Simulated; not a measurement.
The numbers below are computed, except where a source is named.
Am89+, 6 electrons, occupied as [He] 2s2 2p2.

Level of theory: scalar-relativistic Kohn-Sham, exchange-only LDA, spin-polarised, spherical densities, point nucleus; open shells are filled with parallel spins first (spin-orbit coupling, left out, can overturn this in heavy ions) (a radial shooting solver on a logarithmic mesh with Libxc functionals).

Energy parts (eV):
part                  energy
total             -414907.22
kinetic            549716.83
electron-nucleus  -974795.19
Hartree             13305.08
exchange            -3133.93

Orbitals (lengths in bohr, moments of r in powers of bohr; <r^-3> diverges for s and p1/2; r(90%) holds 90 % of the orbital's charge):
1s up: occ. 1; eigenvalue (eV) -137240.7; <r> 0.01296; r(90%) 0.0241
1s down: occ. 1; eigenvalue (eV) -137181.8; <r> 0.01296; r(90%) 0.0241
2s up: occ. 1; eigenvalue (eV) -34160.31; <r> 0.05308; r(90%) 0.0828
2s down: occ. 1; eigenvalue (eV) -34060.43; <r> 0.05313; r(90%) 0.0828
2p up: occ. 2; eigenvalue (eV) -30001.81; <r> 0.04940; <r^-3> 58970; r(90%) 0.0805
2p down: occ. 0; eigenvalue (eV) -29890.46; <r> 0.04948; <r^-3> 58840; r(90%) 0.0806

The highest occupied level is 2p up at -30002 eV. Summed over all electrons, <r^2> = 0.01314 bohr^2, which gives a Langevin (diamagnetic) susceptibility term of -0.0104 x 10^-6 cm^3/mol. For comparison, the ionisation energy in NIST's Atomic Spectra Database is 33700 eV (theoretical). In exact Kohn-Sham theory the highest level is minus the ionisation energy; the functional's error, spin-orbit coupling or QED terms that a run lacks, the filling of open shells and the uncertainty of a tabulated value can all part the two. Spin moment in Bohr magnetons: 2.

Timing: the run behind this took 0.06 s of wall time on one thread (processor not recorded).
